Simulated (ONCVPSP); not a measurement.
Tb: ONCV pseudisation with Wu-Cohen, scalar-relativistic reference atom.

The input file (ONCVPSP 4.0.1):

```
# ATOM AND REFERENCE CONFIGURATION
# atsym  z   nc   nv     iexc    psfile
  Tb 65.00    9    4  -118130      upf
#
#   n    l    f
    1    0    2.00
    2    0    2.00
    2    1    6.00
    3    0    2.00
    3    1    6.00
    3    2   10.00
    4    0    2.00
    4    1    6.00
    4    2   10.00
    4    3    9.00
    5    0    2.00
    5    1    6.00
    6    0    1.75
#
# PSEUDOPOTENTIAL AND OPTIMIZATION
# lmax
    3
#
#   l,   rc,      ep,       ncon, nbas, qcut
    0    2.50    0.00    4    9    4.10
    1    2.10    0.00    5    8    6.90
    2    2.50    0.11    3    7    4.10
    3    1.10    0.00    3    8   14.80
#
# LOCAL POTENTIAL
# lloc, lpopt,  rc(5),   dvloc0
    4    5    0.85    0.00
#
# VANDERBILT-KLEINMAN-BYLANDER PROJECTORs
# l, nproj, debl
    0    2    2.90
    1    3    1.60
    2    3    0.40
    3    2    2.60
#
# MODEL CORE CHARGE
# icmod, fcfact, rcfact
    0    0.00    0.00
#
# LOG DERIVATIVE ANALYSIS
# epsh1, epsh2, depsh
   -3.00    5.00    0.02
#
# OUTPUT GRID
# rlmax, drl
    6.00    0.01
#
# TEST CONFIGURATIONS
# ncnf
    4
# nvcnf
#   n    l    f
    4
    4    3    9.00
    5    0    2.00
    5    1    6.00
    6    0    2.00
#
    4
    4    3    9.00
    5    0    2.00
    5    1    6.00
    6    0    1.00
#
    4
    4    3    9.00
    5    0    2.00
    5    1    6.00
    6    0    0.00
#
    4
    4    3    7.00
    5    0    2.00
    5    1    6.00
    6    0    0.00
#
```

Command:

```bash
oncvpsp.x < Tb.dat > Tb.out
```

The program printed (shortened: citation, most of the input echo, consistency checks and plot data are left out):

```
[... start of the log left out ...]

       2                       -3.086177     54.95  WARNING - GHOST(-)
   3   2       -0.096557       -0.090300     54.95

   4   3       -0.166875       -0.158665    318.76

 Testing for highly-localized positive-energy ghosts
       l    <radius>/rc     E Basis Diag.   E Cutoff

       1        0.179641        3.547388     89.21  WARNING - GHOST(+)

Test configuration 0

   n   l     f        eae           eps        diff
   1   0  2.0000-1905.76601115
   2   0  2.0000 -315.95478149
   2   1  6.0000 -280.78276794
   3   0  2.0000  -70.11236669
   3   1  6.0000  -59.26623701
   3   2 10.0000  -45.12715819
   4   0  2.0000  -13.92299734
   4   1  6.0000  -10.35203159
   4   2 10.0000   -5.45112445
   4   3  9.0000   -0.16677014   -0.16687494   -1.05D-04
   5   0  2.0000   -1.80088433   -1.80088349    8.37D-07
   5   1  6.0000   -0.96794959   -0.96795011   -5.18D-07
   6   0  1.7500   -0.18074315   -0.18074264    5.12D-07

    Total energies and differences
      AE_ref= -1.17079244D+04  AE_tst= -1.17079244D+04  dif=  0.00D+00
      PS_ref= -1.27091877D+02  PS_tst= -1.27091877D+02  dif= -4.26D-14
      PSP excitation error=  4.26D-14

Test configuration 1

sratom123: lschfb convergence ERROR n,l,iter=   4   3   4
```

The run stopped because the all-electron bound-state solver failed for one shell.

The run took about 4.2 s on one core of a shared server CPU.
